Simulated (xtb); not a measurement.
xtb input (GFN1-xTB):

```bash
xtb mol.xyz --gfn 1 --sp --chrg 0 --uhf 1
```
mol.xyz:
```
10

Si    -2.13354629     0.38543092    -0.24339866
C     -0.27429337     0.26891868    -0.05012854
N      0.54431825     1.30941375    -0.05878417
C      1.79659392     0.92780755     0.09741978
C      2.08475561    -0.38875253     0.23887461
S      0.57640784    -1.23303643     0.16269504
H     -2.67234686    -0.99112134    -0.17830554
H     -2.46092344     0.99825452    -1.54802783
H     -2.69734077     1.20420876     0.85045895
H      3.02516890    -0.89253036     0.37482916
```

Output:

```
           -------------------------------------------------
          |                Calculation Setup                |
           -------------------------------------------------

           -------------------------------------------------
          |                 G F N 1 - x T B                 |
           -------------------------------------------------

        Reference                      10.1021/acs.jctc.7b00118
      * Hamiltonian:
        H0-scaling (s, p, d)           1.850000    2.250000    2.000000
        zeta-weighting                 0.000000
      * Dispersion:
        s8                             2.400000
        a1                             0.630000
        a2                             5.000000
        s9                             0.000000
      * Repulsion:
        kExp                           1.500000
        rExp                           1.000000
      * Coulomb:
        alpha                          2.000000
        third order                    atomic
        anisotropic                    false
      * Halogen bond correction:
        rad-scale                      1.300000
        damping                        0.440000

          ...................................................
          :                      SETUP                      :
          :.................................................:
          :  # basis functions                  44          :
          :  # atomic orbitals                  42          :
          :  # shells                           22          :
          :  # electrons                        31          :
          :  # halogen bonds                     0          :
          :  max. iterations                   250          :
          :  Hamiltonian                  GFN1-xTB          :
          :  restarted?                      false          :
          :  GBSA solvation                  false          :
          :  PC potential                    false          :
          :  electronic temp.          300.0000000     K    :
          :  accuracy                    1.0000000          :
          :  -> integral cutoff          0.2500000E+02      :
          :  -> integral neglect         0.1000000E-07      :
          :  -> SCF convergence          0.1000000E-05 Eh   :
          :  -> wf. convergence          0.2000000E-04 e    :
          :  Broyden damping             0.4000000          :
          :  net charge                          0          :
          :  unpaired electrons                  1          :
          ...................................................

 iter      E             dE          RMSdq      gap      omega  full diag
   1    -17.2747069 -0.172747E+02  0.781E+00    1.91       0.0  T
   2    -17.2920918 -0.173849E-01  0.466E+00    1.92       1.0  T
   3    -17.2892633  0.282849E-02  0.790E-01    2.11       1.0  T
   4    -17.2941201 -0.485675E-02  0.254E-01    1.99       1.0  T
   5    -17.2944202 -0.300132E-03  0.101E-01    1.98       1.0  T
   6    -17.2945944 -0.174180E-03  0.202E-02    2.00       1.6  T
   7    -17.2945994 -0.500268E-05  0.668E-03    1.99       4.7  T
   8    -17.2945994 -0.467715E-07  0.206E-03    1.99      15.4  T
   9    -17.2945995 -0.427662E-07  0.374E-04    1.99      84.5  T
  10    -17.2945995 -0.161218E-08  0.273E-05    1.99    1157.3  T
  11    -17.2945995 -0.398970E-11  0.737E-06    1.99    4290.9  T

   *** convergence criteria satisfied after 11 iterations ***

         #    Occupation            Energy/Eh            Energy/eV
      -------------------------------------------------------------
         1        2.0000           -0.9112578             -24.7966
       ...           ...                  ...                  ...
        10        2.0000           -0.4774099             -12.9910
        11        2.0000           -0.4769824             -12.9794
        12        2.0000           -0.4764136             -12.9639
        13        2.0000           -0.4531931             -12.3320
        14        2.0000           -0.4320176             -11.7558
        15        2.0000           -0.4285309             -11.6609
        16        1.0000           -0.3723190             -10.1313 (HOMO)
        17                         -0.2991031              -8.1390 (LUMO)
        18                         -0.2153777              -5.8607
        19                         -0.2107927              -5.7360
        20                         -0.1958052              -5.3281
        21                         -0.1825866              -4.9684
       ...                                ...                  ...
        42                          1.2756230              34.7115
      -------------------------------------------------------------
                  HL-Gap            0.0732159 Eh            1.9923 eV
             Fermi-level           -0.3680621 Eh          -10.0155 eV

 SCC (total)                   0 d,  0 h,  0 min,  0.009 sec
 SCC setup                      ...        0 min,  0.000 sec (  3.990%)
 Dispersion                     ...        0 min,  0.000 sec (  0.457%)
 classical contributions        ...        0 min,  0.000 sec (  0.186%)
 integral evaluation            ...        0 min,  0.002 sec ( 26.043%)
 iterations                     ...        0 min,  0.002 sec ( 25.179%)
 molecular gradient             ...        0 min,  0.004 sec ( 42.383%)
 printout                       ...        0 min,  0.000 sec (  1.656%)

         :::::::::::::::::::::::::::::::::::::::::::::::::::::
         ::                     SUMMARY                     ::
         :::::::::::::::::::::::::::::::::::::::::::::::::::::
         :: total energy             -17.122322838719 Eh    ::
         :: gradient norm              0.025196652467 Eh/a0 ::
         :: HOMO-LUMO gap              1.992305994375 eV    ::
         ::.................................................::
         :: SCC energy               -17.294599487276 Eh    ::
         :: -> electrostatic           0.015610130444 Eh    ::
         :: repulsion energy           0.176841022026 Eh    ::
         :: dispersion energy         -0.004564373468 Eh    ::
         :: halogen bond corr.         0.000000000000 Eh    ::
         :: add. restraining           0.000000000000 Eh    ::
         :: total charge               0.000000000000 e     ::
         :::::::::::::::::::::::::::::::::::::::::::::::::::::

           -------------------------------------------------
          |                Property Printout                |
           -------------------------------------------------

    * Orbital Energies and Occupations

         #    Occupation            Energy/Eh            Energy/eV
      -------------------------------------------------------------
         1        2.0000           -0.9112578             -24.7966
       ...           ...                  ...                  ...
         4        2.0000           -0.6400832             -17.4175
         5        2.0000           -0.5988444             -16.2954
         6        2.0000           -0.5934283             -16.1480
         7        2.0000           -0.5476299             -14.9018
         8        2.0000           -0.5327588             -14.4971
         9        2.0000           -0.5200109             -14.1502
        10        2.0000           -0.4774099             -12.9910
        11        2.0000           -0.4769824             -12.9794
        12        2.0000           -0.4764136             -12.9639
        13        2.0000           -0.4531931             -12.3320
        14        2.0000           -0.4320176             -11.7558
        15        2.0000           -0.4285309             -11.6609
Note: The following floating-point exceptions are signalling: IEEE_DENORMAL
normal termination of xtb
        16        1.0000           -0.3723190             -10.1313 (HOMO)
        17                         -0.2991031              -8.1390 (LUMO)
        18                         -0.2153777              -5.8607
        19                         -0.2107927              -5.7360
        20                         -0.1958052              -5.3281
        21                         -0.1825866              -4.9684
        22                         -0.1695070              -4.6125
        23                         -0.1467275              -3.9927
        24                         -0.1019735              -2.7748
        25                         -0.0837644              -2.2793
        26                         -0.0796356              -2.1670
        27                         -0.0659888              -1.7956
       ...                                ...                  ...
        42                          1.2756230              34.7115
      -------------------------------------------------------------
                  HL-Gap            0.0732159 Eh            1.9923 eV
             Fermi-level           -0.3680621 Eh          -10.0155 eV

  Mulliken/CM5 charges         n(s)   n(p)   n(d)
     1Si    0.24826 -0.02972   1.311  1.898  0.542
     2C     0.12490  0.24957   1.100  2.775  0.000
     3N    -0.29142 -0.46612   1.538  3.753  0.000
     4C     0.07926  0.15754   1.162  2.759  0.000
     5C     0.00309 -0.02581   1.065  2.932  0.000
     6S    -0.01225 -0.03738   1.919  4.065  0.028
     7H    -0.07260  0.00953   1.073  0.000  0.000
     8H    -0.06225  0.02004   1.062  0.000  0.000
     9H    -0.06225  0.02004   1.062  0.000  0.000
    10H     0.04526  0.10231   0.955  0.000  0.000

Wiberg/Mayer (AO) data.
largest (>0.10) Wiberg bond orders for each atom

 ---------------------------------------------------------------------------
     #   Z sym  total        # sym  WBO       # sym  WBO       # sym  WBO
 ---------------------------------------------------------------------------
     1  14 Si   4.077 --     2 C    1.037     7 H    0.931     9 H    0.929
                             8 H    0.929
     2   6 C    3.865 --     3 N    1.433     6 S    1.120     1 Si   1.037
                             5 C    0.138
     3   7 N    3.149 --     4 C    1.440     2 C    1.433     6 S    0.147
     4   6 C    3.332 --     5 C    1.642     3 N    1.440     6 S    0.124
     5   6 C    3.949 --     4 C    1.642     6 S    1.132    10 H    0.975
                             2 C    0.138
     6  16 S    2.612 --     5 C    1.132     2 C    1.120     3 N    0.147
                             4 C    0.124
     7   1 H    0.989 --     1 Si   0.931
     8   1 H    0.991 --     1 Si   0.929
     9   1 H    0.991 --     1 Si   0.929
    10   1 H    1.007 --     5 C    0.975
 ---------------------------------------------------------------------------

Topologies differ in total number of bonds
Writing topology from bond orders to xtbtopo.mol

 dipole moment from electron density (au)
     X       Y       Z
   0.2767  -0.8044   0.0963  total (Debye):    2.176

           -------------------------------------------------
          | TOTAL ENERGY              -17.122322838719 Eh   |
          | GRADIENT NORM               0.025196652467 Eh/α |
          | HOMO-LUMO GAP               1.992305994375 eV   |
           -------------------------------------------------

------------------------------------------------------------------------
------------------------------------------------------------------------
 total:
 SCF:
```
